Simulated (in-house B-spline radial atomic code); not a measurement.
Checks on a self-consistent run for Bk VI (Bk5+), [Xe] 4f14 5d10 5f6 6s2 6p5 7d1. Computed with a B-spline radial code for spherical atoms: Dirac-Hartree-Fock, average of configuration, Fermi nucleus of rms radius 5.81532 fm.

```csv
orbital,q,ε (Eh),<1/r>,<r²>,small-component weight
1s1/2,2,-4874.02815,135.015,0.000224826,0.1442
2s1/2,2,-938.62866,34.5677,0.0032797,0.034374
2p1/2,2,-905.96309,34.5193,0.00223583,0.034544
2p3/2,4,-722.16810,24.2242,0.00339183,0.028551
3s1/2,2,-246.29564,12.5067,0.0212325,0.011907
3p1/2,2,-231.40077,12.4082,0.0189953,0.011865
3p3/2,4,-188.06204,9.6881,0.0250182,0.010118
3d3/2,4,-164.91132,9.57079,0.018697,0.0099723
3d5/2,6,-156.45786,9.05238,0.0202851,0.0095462
4s1/2,2,-68.45376,5.35446,0.0973064,0.0043877
4p1/2,2,-61.57960,5.24417,0.0965043,0.0042884
4p3/2,4,-49.83946,4.33928,0.121866,0.0036605
4d3/2,4,-38.96541,4.1573,0.119714,0.003433
4d5/2,6,-36.83517,3.97553,0.127632,0.0032754
5s1/2,2,-18.22337,2.38843,0.408402,0.0014454
5p1/2,2,-15.35336,2.27703,0.439214,0.001348
5p3/2,4,-12.40772,1.94522,0.551079,0.0011267
4f5/2,6,-22.49493,3.71516,0.117922,0.0029102
4f7/2,8,-21.92323,3.64716,0.121654,0.0028451
5d3/2,4,-8.07407,1.73325,0.670245,0.00092802
5d5/2,6,-7.62029,1.6631,0.716174,0.00087443
5f5/2,2.5714,-3.00234,1.24369,1.26335,0.00051964
5f7/2,3.4286,-2.93943,1.21862,1.31068,0.00050195
6s1/2,2,-4.82650,1.0474,1.83348,0.00038962
6p1/2,1.6667,-3.85212,0.963844,2.13851,0.00034022
6p3/2,3.3333,-3.24621,0.831495,2.71183,0.00027068
7d3/2,0.4,-1.02768,0.318747,18.0702,5.4103e-05
7d5/2,0.6,-1.00955,0.311843,18.7954,5.2113e-05
```

Electron-electron repulsion V_ee = 11157.6394 hartree.

(1) What total energy follows from the eigenvalues?

(2) Does the Dirac virial theorem hold?

(3) What diamagnetic shielding (Lamb formula) and susceptibility (Langevin formula) do the radii give?

Results:

(1) The eigenvalues count the repulsion twice, so E = Σqε - V_ee = -21019.110 - 11157.639 = -32176.749 hartree; the run printed -32176.749.

(2) For a point nucleus E = -2c²Σq·w, with w the small-component weight. Here Σq·w = 0.85562 and c = 137.0360, so the ratio E/(-2c²Σq·w) is 1.001289; the finite nucleus accounts for the departure from 1.

(3) σ = (α²/3)Σq<1/r> = 864.972/(3·137.036²) = 15354 ppm, and χ = -0.79199×10⁻⁶·Σq<r²> = -45.62×10⁻⁶ cm³/mol with Σq<r²> = 57.598 bohr². Both are non-relativistic formulas without the paramagnetism of open shells; for so heavy an element the full relativistic shielding is larger by tens of per cent and can be twice as large.

Time and hardware: the calculation behind this took 2 s of wall time on one thread (processor not recorded).
